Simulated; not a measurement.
A set of 12 reactions (group exchange), with CCSD(T)/CBS values in kJ/mol:

```csv
reaction,ΔE
`CC(Cl)C=N` + `C/N=C/O` → `CN=C(O)C=N` + `CCCl`,2.2
`BN([SiH3])[SiH3]` + `N/C=C(\N)F` → `B/C=C(/N)F` + `NN([SiH3])[SiH3]`,185.5
`N=C([SiH3])S` + `CCl` → `N=C([SiH3])CCl` + H₂S,1.4
`[OH][Ga]([SH])[SiH2]F` + `COC` → `C[O][Ga]([OH])[SH]` + `C[SiH2]F`,-135.5
`O=CCBr` + `CC=N` → `CC(=N)CBr` + `C=O`,3.5
`OCCCS` + `CC[SiH3]` → `CC[SiH2]CS` + `CCO`,-36.7
`FC(F)=[CH][AlH2]` + `C=CC[SiH3]` → `[AlH2][CH2][SiH3]` + `C=CC=C(F)F`,-4.8
`NBCCN` + `N=C(N)O` → `N=C(O)BN` + `NCCN`,30.5
`F[CH]([AlH2])[SiH2][SiH3]` + `[SiH3][GeH2][GeH2][GeH3]` → `[SiH3][SiH2][GeH2][GeH2][GeH2][SiH3]` + `F[CH2][AlH2]`,-42.8
`FC1([SeH])C=N1` + `C1=NCO1` → `[SeH]C1=NCO1` + `FC1C=N1`,-18.4
`[CH3][Al]([CH3])[AlH][Cl]` + `C#C` → `C#[C][Al]([CH3])[CH3]` + `[AlH2][Cl]`,-64.1
`BO[CH2][GeH3]` + `O[SiH2][CH2][GaH2]` → `O[SiH]([GeH3])[CH2][GaH2]` + `BOC`,-39.8
```

Computed with an electronic-structure code on PBE0-D4/def2-TZVP structures; ΔE is electronic, products minus reactants. CCSD(T)/CBS is the MP2 limit (def2-TZVPP, def2-QZVPP) plus CCSD(T) − MP2 in def2-TZVPP, frozen cores. This one scheme is used for every species. Double bonds are as drawn, so ΔE can hold a change between cis and trans. DFT in def2-TZVPP. B3LYP here is the variant with VWN-RPA as its local correlation; programs differ in this. For Br, Ga, Ge, Se outer-core shells are correlated without core-valence functions, which leaves a few kJ/mol of doubt a bond. Scalar relativity is left out up to krypton. Each species was taken in one conformer, which may not be the lowest. Close contacts that the SMILES don't draw, and that count in the energies: Ga···O 2.24 Å in `O[SiH2][CH2][GaH2]`; Ga···O 2.24 Å in `O[SiH]([GeH3])[CH2][GaH2]`.

Problem. Give the mean, mean absolute and largest difference (level minus CCSD(T)/CBS, kJ/mol) for: PBE0-D4, ωB97M-V, r2SCAN, PBE0, B3LYP, HF/def2-TZVPP, MP2/def2-TZVPP, SCS-MP2/def2-TZVPP, CCSD/def2-TZVPP, CCSD(T)/def2-TZVPP, MP2/def2-QZVPP, HF/CBS(def2), MP2/CBS(def2), CCSD/CBS(def2). (An estimate is asked.)

Solution. Computed: 
```tsv
level	mean	mean absolute	largest
PBE0-D4	0.9	6.8	16.7
ωB97M-V	0.3	4.2	-10.6
r2SCAN	0.2	6.9	-19.3
PBE0	2.3	7.5	17.2
B3LYP	2.3	6.7	-16.2
HF/def2-TZVPP	2.9	7.4	13.5
MP2/def2-TZVPP	-1.5	4.1	-13.1
SCS-MP2/def2-TZVPP	-0.2	3.7	-9.5
CCSD/def2-TZVPP	0.6	2.1	-4.4
CCSD(T)/def2-TZVPP	0.1	1.3	2.6
MP2/def2-QZVPP	-1.5	3.9	-12.8
HF/CBS(def2)	2.9	7.6	15.3
MP2/CBS(def2)	-1.6	3.8	-11.9
CCSD/CBS(def2)	0.5	0.9	2.0
```

The largest T1 diagnostic in the set is 0.015, for `C=O` (customary mark 0.02).

CCSD(T)/CBS is a level of theory with its own doubt, and the functionals carry their triple-zeta basis error, so these figures describe this set and don't rank the functionals.

Wall times of runs on species here (3 to 20 atoms): PBE0-D4/def2-TZVPP single point (48 runs), 0.25 to 8 s each on 2 to 6 threads, plus one NVIDIA H100 GPU for 4 of the runs; CCSD(T)/def2-QZVPP single point (5 runs), 4.3 to 28 s each on 2 to 4 threads; PBE0-D4/def2-TZVP relaxation (48 runs), 0.6 s to 3 min each on 2 to 6 threads, plus one NVIDIA H100 GPU for 6 of the runs; PBE0-D4/def2-TZVP vibrational analysis (34 runs), 2.9 s to 5.1 min each on 2 to 4 threads, plus one NVIDIA H100 GPU for 3 of the runs. They ran on various AMD EPYC, Arm Neoverse and Intel Xeon processors (where recorded). Some hosts and some GPUs were shared, and the program was a development build.
